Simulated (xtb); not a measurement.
xtb input (GFN2-xTB) for hydrogen iodide as a triplet (two unpaired electrons), an excited state; the ground state of HI is a closed-shell singlet:

```bash
xtb mol.xyz --gfn 2 --ohess tight --chrg 0 --uhf 2
```
mol.xyz:
```
2

I      0.75339566    -0.00586519     0.02022782
H     -0.80940382    -0.00036911     0.00122447
```

Output (on the triplet surface the optimisation pulls the atoms far apart, so the frequency and thermochemistry belong to a stretched H···I pair at this level, not to ground-state HI):

```
-----------------------------------------------------------
     |                   =====================                   |
     |                           x T B                           |
     |                   =====================                   |
     |                         S. Grimme                         |
     |          Mulliken Center for Theoretical Chemistry        |
     |                    University of Bonn                     |
      -----------------------------------------------------------

   xtb is free software: you can redistribute it and/or modify it under
   the terms of the GNU Lesser General Public License as published by
   the Free Software Foundation, either version 3 of the License, or
   (at your option) any later version.

   xtb is distributed in the hope that it will be useful,
   but WITHOUT ANY WARRANTY; without even the implied warranty of
   MERCHANTABILITY or FITNESS FOR A PARTICULAR PURPOSE.  See the
   GNU Lesser General Public License for more details.

   Cite this work as:
   * C. Bannwarth, E. Caldeweyher, S. Ehlert, A. Hansen, P. Pracht,
     J. Seibert, S. Spicher, S. Grimme, WIREs Comput. Mol. Sci., 2020, 11,
     e01493. DOI: 10.1002/wcms.1493

   for GFN2-xTB:
   * C. Bannwarth, S. Ehlert and S. Grimme., J. Chem. Theory Comput., 2019,
     15, 1652-1671. DOI: 10.1021/acs.jctc.8b01176
   for GFN1-xTB:
   * S. Grimme, C. Bannwarth, P. Shushkov, J. Chem. Theory Comput., 2017,
     13, 1989-2009. DOI: 10.1021/acs.jctc.7b00118
   for GFN0-xTB:
   * P. Pracht, E. Caldeweyher, S. Ehlert, S. Grimme, ChemRxiv, 2019, preprint.
     DOI: 10.26434/chemrxiv.8326202.v1
   for GFN-FF:
   * S. Spicher and S. Grimme, Angew. Chem. Int. Ed., 2020, 59, 15665-15673.
     DOI: 10.1002/anie.202004239

   for ALPB and GBSA implicit solvation:
   * S. Ehlert, M. Stahn, S. Spicher, S. Grimme, J. Chem. Theory Comput.,
     2021, 17, 4250-4261. DOI: 10.1021/acs.jctc.1c00471

   for ddCOSMO and CPCM-X implicit solvation:
   * M. Stahn, S. Ehlert, S. Grimme, J. Phys. Chem. A,
     2023, XX, XXXX-XXXX. DOI: 10.1021/acs.jpca.3c04382

   for DFT-D4:
   * E. Caldeweyher, C. Bannwarth and S. Grimme, J. Chem. Phys., 2017,
     147, 034112. DOI: 10.1063/1.4993215
   * E. Caldeweyher, S. Ehlert, A. Hansen, H. Neugebauer, S. Spicher,
     C. Bannwarth and S. Grimme, J. Chem. Phys., 2019, 150, 154122.
     DOI: 10.1063/1.5090222
   * E. Caldeweyher, J.-M. Mewes, S. Ehlert and S. Grimme, Phys. Chem. Chem. Phys.
     2020, 22, 8499-8512. DOI: 10.1039/D0CP00502A

   for sTDA-xTB:
   * S. Grimme and C. Bannwarth, J. Chem. Phys., 2016, 145, 054103.
     DOI: 10.1063/1.4959605

   in the mass-spec context:
   * V. Asgeirsson, C. Bauer and S. Grimme, Chem. Sci., 2017, 8, 4879.
[...]
 Mol. α(0) /au        :         38.046439

Wiberg/Mayer (AO) data.
largest (>0.10) Wiberg bond orders for each atom

 ---------------------------------------------------------------------------
     #   Z sym  total        # sym  WBO       # sym  WBO       # sym  WBO
 ---------------------------------------------------------------------------
     1  53 I    0.141 --     2 H    0.141
     2   1 H    0.141 --     1 I    0.141
 ---------------------------------------------------------------------------

molecular dipole:
                 x           y           z       tot (Debye)
 q only:        0.203      -0.001       0.002
   full:        0.219      -0.001       0.003       0.557
molecular quadrupole (traceless):
                xx          xy          yy          xz          yz          zz
 q only:       -0.021      -0.002       0.011       0.006      -0.000       0.011
  q+dip:        0.317      -0.004      -0.158       0.013      -0.000      -0.158
   full:       -0.215      -0.001       0.108       0.003      -0.000       0.108

           -------------------------------------------------
          |                Geometry Summary                 |
           -------------------------------------------------

      molecular mass/u    :      127.9124126
   center of mass at/Å    :        1.3727166      -0.0080504       0.0277539
Molecule has the following symmetry elements: (Cinf) (sigma)
It seems to be the Cinfv point group
  moments of inertia/u·Å² :       -0.2794296E-15   0.8102699E+01   0.8102699E+01
rotational constants/cm⁻¹ :       -0.6032873E+17   0.2080496E+01   0.2080496E+01

           -------------------------------------------------
          |               Frequency Printout                |
           -------------------------------------------------
 vibrational frequencies (cm⁻¹)
eigval :        0.00     0.00     0.00     0.00     0.00   353.12
 reduced masses (amu)
   1:  2.00   2:125.91   3:125.91   4:125.91   5:  2.00   6:  2.00
 IR intensities (km·mol⁻¹)
   1:  1.53   2:  0.00   3:  0.00   4:  0.00   5:  1.45   6: 35.84
 Raman intensities (Ä⁴*amu⁻¹)
   1:  0.00   2:  0.00   3:  0.00   4:  0.00   5:  0.00   6:  0.00
 output can be read by thermo (or use thermo option).
 writing <g98.out> molden fake output.
 recommended (thermochemical) frequency scaling factor: 1.0
           -------------------------------------------------
          |             Thermodynamic Functions             |
           -------------------------------------------------

cin symmetry found (for desy threshold:  0.10E+00) used in thermo

          ...................................................
          :                      SETUP                      :
          :.................................................:
          :  # frequencies                           1      :
          :  # imaginary freq.                       0      :
          :  linear?                              true      :
          :  only rotor calc.                    false      :
          :  symmetry                              cin      :
          :  rotational number                       1      :
          :  scaling factor                  1.0000000      :
          :  rotor cutoff                   50.0000000 cm⁻¹ :
          :  imag. cutoff                  -20.0000000 cm⁻¹ :
          :.................................................:

    mode    ω/cm⁻¹     T·S(HO)/kcal·mol⁻¹    T·S(FR)/kcal·mol⁻¹   T·S(vib)
   ------------------------------------------------------------------------
   ------------------------------------------------------------------------

   temp. (K)  partition function   enthalpy   heat capacity  entropy
                                   cal/mol     cal/K/mol   cal/K/mol   J/K/mol
 298.15  VIB   1.22                  224.562      1.569      1.152
         ROT   99.6                  592.502      1.987     11.131
         INT   122.                  817.063      3.556     12.283
         TR   0.140E+28             1481.254      4.968     40.433
         TOT                        2298.3172     8.5241    52.7169   220.5677

       T/K    H(0)-H(T)+PV         H(T)/Eh          T*S/Eh         G(T)/Eh
   ------------------------------------------------------------------------
    298.15    0.366260E-02    0.446706E-02    0.250475E-01   -0.205805E-01
   ------------------------------------------------------------------------

         :::::::::::::::::::::::::::::::::::::::::::::::::::::
         ::                  THERMODYNAMIC                  ::
         :::::::::::::::::::::::::::::::::::::::::::::::::::::
         :: total free energy          -4.195874261580 Eh   ::
         ::.................................................::
         :: total energy               -4.175293799637 Eh   ::
         :: zero point energy           0.000804458349 Eh   ::
         :: G(RRHO) w/o ZPVE           -0.021384920293 Eh   ::
         :: G(RRHO) contrib.           -0.020580461943 Eh   ::
         :::::::::::::::::::::::::::::::::::::::::::::::::::::

optimized geometry written to: xtbopt.xyz

           -------------------------------------------------
          | TOTAL ENERGY               -4.175293799637 Eh   |
          | TOTAL ENTHALPY             -4.170826739654 Eh   |
          | TOTAL FREE ENERGY          -4.195874261580 Eh   |
          | GRADIENT NORM               0.000001663571 Eh/α |
          | HOMO-LUMO GAP               9.619496302960 eV   |
           -------------------------------------------------
Note: The following floating-point exceptions are signalling: IEEE_DENORMAL
normal termination of xtb

------------------------------------------------------------------------
------------------------------------------------------------------------
 total:
 SCF:
 ANC optimizer:
 analytical hessian:
```
